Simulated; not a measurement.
Results of a calculation; reference values are marked as such.
Hf, 72 electrons, occupied as [Xe] 4f14 5d2 6s2 (the NIST ground configuration).

Code: a radial shooting solver on a logarithmic mesh with Libxc functionals. Model: Dirac Kohn-Sham, LDA (Slater exchange, Perdew-Wang correlation), spin-unpolarised, spherical densities, finite nucleus; open shells are shared between the two j in proportion to 2j + 1; Fermi nuclear charge, rms radius 5.347 fm.

Energy parts (hartree):
| part | energy |
|---|---|
| total | -15086.5728 |
| kinetic | 16864.6636 |
| electron-nucleus | -37574.3874 |
| Hartree | 5923.6910 |
| exchange-correlation | -300.5399 |

Orbitals (lengths in bohr, moments of r in powers of bohr):
\begin{tabular}{lrrrrr}
orbital & occ. & eigenvalue (hartree) & <1/r> & <r^4> & small-component weight \\ \hline
1s1/2 & 2 & -2393.200 & 83.71 & 6.642e-07 & 7.32e-02 \\
2s1/2 & 2 & -409.0903 & 20.29 & 0.0001005 & 1.65e-02 \\
2p1/2 & 2 & -390.9320 & 20.27 & 0.00006075 & 1.66e-02 \\
2p3/2 & 4 & -347.1831 & 17.22 & 0.00008650 & 1.51e-02 \\
3s1/2 & 2 & -93.18770 & 7.442 & 0.003746 & 5.40e-03 \\
3p1/2 & 2 & -85.09829 & 7.363 & 0.003319 & 5.35e-03 \\
3p3/2 & 4 & -75.72574 & 6.576 & 0.004315 & 4.91e-03 \\
3d3/2 & 4 & -61.94892 & 6.470 & 0.002959 & 4.80e-03 \\
3d5/2 & 6 & -59.90276 & 6.282 & 0.003206 & 4.68e-03 \\
4s1/2 & 2 & -18.74752 & 3.124 & 0.08967 & 1.77e-03 \\
4p1/2 & 2 & -15.43073 & 3.016 & 0.09885 & 1.68e-03 \\
4p3/2 & 4 & -13.27746 & 2.739 & 0.1293 & 1.51e-03 \\
4d3/2 & 4 & -7.80750 & 2.521 & 0.1718 & 1.32e-03 \\
4d5/2 & 6 & -7.41310 & 2.454 & 0.1874 & 1.27e-03 \\
5s1/2 & 2 & -2.46201 & 1.184 & 3.147 & 3.73e-04 \\
5p1/2 & 2 & -1.51949 & 1.049 & 5.216 & 2.99e-04 \\
5p3/2 & 4 & -1.23126 & 0.9507 & 7.419 & 2.54e-04 \\
4f5/2 & 6 & -0.66004 & 1.934 & 0.9295 & 8.45e-04 \\
4f7/2 & 8 & -0.59581 & 1.903 & 1.033 & 8.24e-04 \\
6s1/2 & 2 & -0.19332 & 0.3694 & 289.1 & 4.04e-05 \\
5d3/2 & 0.8 & -0.11593 & 0.5571 & 121.6 & 8.84e-05 \\
5d5/2 & 1.2 & -0.09919 & 0.5300 & 153.8 & 8.02e-05 \\
6p1/2 & 0 & -0.06493 & 0.2683 & 1147 & 2.04e-05 \\
6p3/2 & 0 & -0.04992 & 0.2427 & 1705 & 1.68e-05 \\
7s1/2 & 0 & -0.00328 & 0.09869 & 126300 & 3.20e-06 \\
\end{tabular}

The highest occupied level is 5d5/2 at -2.699 eV. The electron density at the nucleus is 1.204e+06 e/bohr^3. The density falls to 0.001 e/bohr^3 at r = 4.98 bohr. For comparison, the ionisation energy in NIST's Atomic Spectra Database is 6.825 eV (measured). In exact Kohn-Sham theory the highest level is minus the ionisation energy, but local and semilocal functionals leave it too shallow, through self-interaction and a potential that decays too fast; potentials with the right tail come closer. Summed over all electrons, <r^2> = 72.38 bohr^2, which gives a Langevin (diamagnetic) susceptibility term of -57.3 x 10^-6 cm^3/mol.

Beside tabulated values, note that spin-unpolarised runs miss the spin-polarisation part of the exchange energy of open shells.

Time and hardware: the run behind this took 0.22 s (wall time) on one thread (processor not recorded).
